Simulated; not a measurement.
A set of 12 reactions (substitution), with CCSD(T)/CBS values in kJ/mol:

```json
{"reaction": "`C=CCCCl` + H–F → `C=CCCF` + HCl", "ΔE": "25.9"}
{"reaction": "`COC(O)Cl` + `BS` → `BSC(O)OC` + HCl", "ΔE": "-6.8"}
{"reaction": "`BCB(C)O` + HCl → `BCCl` + `CBO`", "ΔE": "89.1"}
{"reaction": "`C[O][Mg][OH]` + `[MgH][SH]` → `C[S][MgH]` + `[OH][Mg][OH]`", "ΔE": "-26.4"}
{"reaction": "`C[CH](C)[Mg][CH](C)C` + `[NH2][Cd][OH]` → `CC(C)[O][Cd][NH2]` + `C[CH](C)[MgH]`", "ΔE": "29.6"}
{"reaction": "`BrC1CO[SiH2]1` + H–F → `FC1CO[SiH2]1` + HBr", "ΔE": "52.0"}
{"reaction": "`BC/C(C)=C\\F` + H–F → `C/C(F)=C\\F` + `BC`", "ΔE": "58.5"}
{"reaction": "`C=C([SiH3])S` + `OC=S` → `C=C([SiH3])OC=S` + H₂S", "ΔE": "28.5"}
{"reaction": "`NCSCF` + H₂S → `FCSCS` + NH₃", "ΔE": "-33.1"}
{"reaction": "`OC(F)[SiH2][SiH3]` + H–F → `FC(F)[SiH2][SiH3]` + H₂O", "ΔE": "6.8"}
{"reaction": "`N[SiH](F)CF` + `CC(O)F` → `CC(F)OCF` + `N[SiH2]F`", "ΔE": "23.3"}
{"reaction": "`C[SiH2]C` + `O[SiH2]B(O)F` → `CO[SiH2]B(O)F` + `C[SiH3]`", "ΔE": "88.4"}
```

Gas-phase electronic energies from the program, PBE0-D4/def2-TZVP geometries. CCSD(T)/CBS is the MP2 limit (def2-TZVPP, def2-QZVPP) plus CCSD(T) − MP2 in def2-TZVPP, frozen cores. This one scheme is used for every species. Double bonds are as drawn, so ΔE can hold a change between cis and trans. Functionals use def2-TZVPP. B3LYP here is the variant with VWN-RPA as its local correlation; programs differ in this. Elements past krypton have def2 core potentials. For Br, Cd, Mg outer-core shells are correlated without core-valence functions, which leaves a few kJ/mol of doubt a bond. Scalar relativity is left out up to krypton. Each species was taken in one conformer, which may not be the lowest.

Task: Give the mean, mean absolute and largest difference (level minus CCSD(T)/CBS, kJ/mol) for: PBE-D4, r2SCAN-D4, PBE0-D4, B3LYP-D4, ωB97M-V, r2SCAN, B3LYP, HF/def2-TZVPP, MP2/def2-TZVPP, CCSD/def2-TZVPP, CCSD(T)/def2-TZVPP, MP2/def2-QZVPP, HF/CBS(def2), CCSD/CBS(def2). (An estimate is asked.)

Result: The calculation gave: 
```json
{"level": "PBE-D4", "mean": "-3.6", "mean absolute": "4.7", "largest": "-13.4"}
{"level": "r2SCAN-D4", "mean": "-4.9", "mean absolute": "6.4", "largest": "-16.9"}
{"level": "PBE0-D4", "mean": "-2.7", "mean absolute": "4.1", "largest": "-12.9"}
{"level": "B3LYP-D4", "mean": "-6.7", "mean absolute": "8.2", "largest": "-22.8"}
{"level": "ωB97M-V", "mean": "-4.6", "mean absolute": "6.3", "largest": "-15.3"}
{"level": "r2SCAN", "mean": "-5.1", "mean absolute": "6.9", "largest": "-18.1"}
{"level": "B3LYP", "mean": "-8.0", "mean absolute": "12.1", "largest": "-37.2"}
{"level": "HF/def2-TZVPP", "mean": "-12.3", "mean absolute": "20.8", "largest": "-55.2"}
{"level": "MP2/def2-TZVPP", "mean": "2.8", "mean absolute": "4.6", "largest": "15.9"}
{"level": "CCSD/def2-TZVPP", "mean": "-3.1", "mean absolute": "6.3", "largest": "-12.4"}
{"level": "CCSD(T)/def2-TZVPP", "mean": "-2.3", "mean absolute": "4.5", "largest": "-12.5"}
{"level": "MP2/def2-QZVPP", "mean": "4.2", "mean absolute": "6.0", "largest": "18.0"}
{"level": "HF/CBS(def2)", "mean": "-12.1", "mean absolute": "20.7", "largest": "-54.7"}
{"level": "CCSD/CBS(def2)", "mean": "-0.8", "mean absolute": "2.2", "largest": "-8.0"}
```

The largest T1 diagnostic in the set is 0.018, for `OC=S` (customary mark 0.02).

CCSD(T)/CBS is a level of theory with its own doubt, and the functionals carry their triple-zeta basis error, so these figures describe this set and don't rank the functionals.

Wall-clock times of runs on species here (2 to 21 atoms): PBE-D4/def2-TZVPP single point (42 runs), 0.2 to 15 s each on 2 to 4 threads, plus one NVIDIA H100 GPU for 3 of the runs; B3LYP-D4/def2-TZVPP single point (42 runs), 0.25 to 19 s each on 2 to 4 threads, plus one NVIDIA H100 GPU for 3 of the runs; B97M-V/def2-TZVPP single point (34 runs), 0.45 to 36 s each on 2 to 4 threads, plus one NVIDIA H100 GPU for 2 of the runs; wB97M-V/def2-TZVPP single point (42 runs), 0.55 to 28 s each on 2 to 4 threads, plus one NVIDIA H100 GPU for 3 of the runs; MP2/def2-QZVPP single point (27 runs), 6.5 to 58 s each on 2 to 4 threads, plus one NVIDIA H100 GPU for 3 of the runs; PBE0-D4/def2-TZVP vibrational analysis (33 runs), 0.8 s to 5.2 min each on 2 to 4 threads, plus one NVIDIA H100 GPU for one of the runs. They ran on various AMD EPYC, Arm Neoverse and Intel Xeon processors (where recorded). Some hosts and some GPUs were shared, so the times are rough. The program was a development build.
